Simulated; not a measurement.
System: LiH, net charge -1, doublet state. SMILES: [LiH-]
Structure (B3LYP-D3(BJ)/def2-TZVP minimum search):
```xyz
2

Li     0.0000     0.0000    -0.4240
H      0.0000     0.0000     1.2720
```
Charge -1, spin multiplicity 2.

Wanted: vertical ionisation energy (to the singlet state of charge +0; each state is the SCF solution reached for its spin), in eV. Frozen core in correlated methods unless marked; unrestricted references for open shells; no spin-orbit coupling. Non-relativistic. Anions need diffuse functions: plain sets have none, and the def2-D sets add few, on some elements no p functions. 

```
level                program  vertical ionisation energy (eV)
-------------------  -------  -------------------------------
SVWN5/def2-TZVPD     unnamed                             0.25
PBE/def2-TZVPD       unnamed                             0.31
B3LYP/def2-TZVPD     unnamed                       (withheld)
wB97M-V/def2-TZVPD   unnamed                       (withheld)
CCSD/def2-QZVPPD     unnamed                             0.25
CCSD(T)/def2-TZVPPD  unnamed                             0.18
```

Q: Complete the blanks.

A: 
- B3LYP/def2-TZVPD, vertical ionisation energy (eV): 0.29
- wB97M-V/def2-TZVPD, vertical ionisation energy (eV): -0.14
